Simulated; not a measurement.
Question: Predict a relaxed structure of Mg(OMe)2 (C2H6MgO2), charge 0, singlet, at r2SCAN-D4/def2-SVP.

Answer: 
| atom | x (Å) | y (Å) | z (Å) |
| --- | --- | --- | --- |
| Mg1 | 0.012 | 0.007 | -0.003 |
| O2 | 0.949 | -1.341 | 0.664 |
| C3 | 1.668 | -2.395 | 1.185 |
| H4 | 2.761 | -2.202 | 1.173 |
| H5 | 1.505 | -3.334 | 0.615 |
| H6 | 1.393 | -2.609 | 2.238 |
| O7 | -0.929 | 1.352 | -0.669 |
| C8 | -1.671 | 2.394 | -1.184 |
| H9 | -1.047 | 3.103 | -1.766 |
| H10 | -2.169 | 2.985 | -0.388 |
| H11 | -2.471 | 2.039 | -1.866 |
Point group D3 (tolerance 0.1 Å). This is one stationary point.

The r2SCAN-D4/def2-SVP relaxation behind this (11 atoms in its input) took 18 s of wall time on 4 threads of Arm Neoverse V1. The host was shared, and the program was a development build.
